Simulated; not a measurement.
Values are calculated unless marked as measured or tabulated.
The praseodymium ion Pr2+, 57 electrons, occupied as [Xe] 4f3.

Level of theory: scalar-relativistic Kohn-Sham, LDA (Slater exchange, Perdew-Wang correlation), spin-polarised, spherical densities, point nucleus; open shells are filled with parallel spins first (spin-orbit coupling, left out, can overturn this in heavy ions) (a radial shooting solver on a logarithmic mesh with Libxc functionals).

Energy parts (hartree):
| part | energy |
|---|---|
| total | -9230.0387 |
| kinetic | 9801.1386 |
| electron-nucleus | -22374.1625 |
| Hartree | 3551.7679 |
| exchange-correlation | -208.7827 |

Orbitals (lengths in bohr, moments of r in powers of bohr; <r^-3> diverges for s and p1/2; r(max) is where P^2 peaks; r(90%) holds 90 % of the orbital's charge):
1s up: occ. 1; eigenvalue (hartree) -1535.671; r(max) 0.01543; r(90%) 0.0435; <r^2> 0.0007907
1s down: occ. 1; eigenvalue (hartree) -1535.671; r(max) 0.01543; r(90%) 0.0435; <r^2> 0.0007907
2s up: occ. 1; eigenvalue (hartree) -247.4727; r(max) 0.08733; r(90%) 0.159; <r^2> 0.01255
2s down: occ. 1; eigenvalue (hartree) -247.4720; r(max) 0.08733; r(90%) 0.159; <r^2> 0.01255
2p up: occ. 3; eigenvalue (hartree) -221.5857; r(max) 0.07029; <r^-3> 8475; r(90%) 0.147; <r^2> 0.01001
2p down: occ. 3; eigenvalue (hartree) -221.5853; r(max) 0.07029; <r^-3> 8475; r(90%) 0.147; <r^2> 0.01001
3s up: occ. 1; eigenvalue (hartree) -53.73816; r(max) 0.2494; r(90%) 0.400; <r^2> 0.08499
3s down: occ. 1; eigenvalue (hartree) -53.71001; r(max) 0.2493; r(90%) 0.400; <r^2> 0.08493
3p up: occ. 3; eigenvalue (hartree) -45.53854; r(max) 0.2441; <r^-3> 1710; r(90%) 0.405; <r^2> 0.08496
3p down: occ. 3; eigenvalue (hartree) -45.51063; r(max) 0.2440; <r^-3> 1711; r(90%) 0.405; <r^2> 0.08489
3d up: occ. 5; eigenvalue (hartree) -33.99593; r(max) 0.2004; <r^-3> 234.1; r(90%) 0.387; <r^2> 0.07228
3d down: occ. 5; eigenvalue (hartree) -33.97393; r(max) 0.2003; <r^-3> 234.3; r(90%) 0.387; <r^2> 0.07219
4s up: occ. 1; eigenvalue (hartree) -11.06398; r(max) 0.5791; r(90%) 0.896; <r^2> 0.4382
4s down: occ. 1; eigenvalue (hartree) -10.98892; r(max) 0.5789; r(90%) 0.895; <r^2> 0.4379
4p up: occ. 3; eigenvalue (hartree) -8.38404; r(max) 0.6046; <r^-3> 371.2; r(90%) 0.961; <r^2> 0.4957
4p down: occ. 3; eigenvalue (hartree) -8.30850; r(max) 0.6044; <r^-3> 371.3; r(90%) 0.961; <r^2> 0.4955
4d up: occ. 5; eigenvalue (hartree) -4.55103; r(max) 0.6359; <r^-3> 41.59; r(90%) 1.10; <r^2> 0.6156
4d down: occ. 5; eigenvalue (hartree) -4.47538; r(max) 0.6355; <r^-3> 41.59; r(90%) 1.10; <r^2> 0.6161
4f up: occ. 3; eigenvalue (hartree) -0.54309; r(max) 0.6929; <r^-3> 4.392; r(90%) 1.99; <r^2> 1.707
4f down: occ. 0; eigenvalue (hartree) -0.47850; r(max) 0.6946; <r^-3> 4.239; r(90%) 2.10; <r^2> 1.888
5s up: occ. 1; eigenvalue (hartree) -1.92990; r(max) 1.347; r(90%) 2.16; <r^2> 2.525
5s down: occ. 1; eigenvalue (hartree) -1.88074; r(max) 1.354; r(90%) 2.18; <r^2> 2.564
5p up: occ. 3; eigenvalue (hartree) -1.27615; r(max) 1.526; <r^-3> 52.07; r(90%) 2.55; <r^2> 3.442
5p down: occ. 3; eigenvalue (hartree) -1.23735; r(max) 1.538; <r^-3> 50.38; r(90%) 2.58; <r^2> 3.519
5d up: occ. 0; eigenvalue (hartree) -0.50877; r(max) 2.131; <r^-3> 2.928; r(90%) 3.93; <r^2> 7.765
5d down: occ. 0; eigenvalue (hartree) -0.48967; r(max) 2.172; <r^-3> 2.734; r(90%) 4.02; <r^2> 8.110
6s up: occ. 0; eigenvalue (hartree) -0.48879; r(max) 3.321; r(90%) 5.20; <r^2> 14.85
6s down: occ. 0; eigenvalue (hartree) -0.47867; r(max) 3.358; r(90%) 5.27; <r^2> 15.21

The highest occupied level is 4f up at -14.778 eV. Summed over all electrons, <r^2> = 42.59 bohr^2, which gives a Langevin (diamagnetic) susceptibility term of -33.7 x 10^-6 cm^3/mol. For comparison, the ionisation energy in NIST's Atomic Spectra Database is 21.624 eV (measured). In exact Kohn-Sham theory the highest level is minus the ionisation energy, but local and semilocal functionals leave it too shallow, through self-interaction and a potential that decays too fast; potentials with the right tail come closer. Spin moment in Bohr magnetons: 3.

The run behind this needed 0.29 s (wall time) on one thread (processor not recorded).
